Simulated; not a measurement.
`COBF` + `NCC(N)N` → `NCBF` + `COC(N)N`  (formal exchange of groups at a B–O bond)

Gas-phase electronic energies from the program, PBE0-D4/def2-TZVP geometries. CCSD(T)/CBS is the MP2 limit (def2-TZVPP, def2-QZVPP) plus CCSD(T) − MP2 in def2-TZVPP, frozen cores. Functionals use def2-TZVPP. B3LYP here is the variant with VWN-RPA as its local correlation; programs differ in this. Each species was taken in one conformer, which may not be the lowest.

| level | ΔE (kcal/mol) | difference from CCSD(T)/CBS |
| --- | --- | --- |
| PBE-D4 | 35.3 | -2.5 |
| r2SCAN-D4 | 36.2 | -1.6 |
| PBE0-D4 | 36.0 | -1.8 |
| B3LYP-D4 | 36.6 | -1.2 |
| ωB97X-V | 35.7 | -2.1 |
| ωB97M-V | 36.5 | -1.3 |
| B2PLYP | 37.3 | -0.5 |
| PBE | 35.2 | -2.6 |
| r2SCAN | 36.1 | -1.7 |
| PBE0 | 35.8 | -2.0 |
| B3LYP | 36.3 | -1.5 |
| HF/def2-TZVPP | 36.8 | -1.0 |
| MP2/def2-TZVPP | 38.8 | 1.0 |
| SCS-MP2/def2-TZVPP | 38.3 | 0.5 |
| CCSD/def2-TZVPP | 37.6 | -0.2 |
| CCSD(T)/def2-TZVPP | 37.6 | -0.2 |
| HF/def2-QZVPP | 37.0 | -0.8 |
| MP2/def2-QZVPP | 38.9 | 1.1 |
| SCS-MP2/def2-QZVPP | 38.5 | 0.7 |
| HF/CBS(def2) | 37.0 | -0.8 |
| MP2/CBS(def2) | 38.9 | 1.1 |
| CCSD/CBS(def2) | 37.7 | -0.1 |
| CCSD(T)/CBS | 37.8 | 0 |

Largest T1 diagnostic among the species: 0.013.

In def2-TZVPP, CCSD(T) changes the Hartree–Fock value by +0.8 kcal/mol (the triples alone add +0.1 kcal/mol) and MP2 changes it by +2.0 kcal/mol.

CCSD(T)/CBS has its own doubt, a few kJ/mol and more with outer-core shells, so smaller differences from it don't rank the levels.

Wall-clock times of runs on species here (8 to 14 atoms): PBE0-D4/def2-TZVPP single point (4 runs), 1.9 to 3.3 s each on 2 to 4 threads; PBE0-D4/def2-TZVP vibrational analysis (2 runs), 99 s to 1.7 min each on 2 threads. They ran on Arm Neoverse V1 or Intel Xeon Platinum 8488C (where recorded). Some hosts were shared, and the program was a development build.
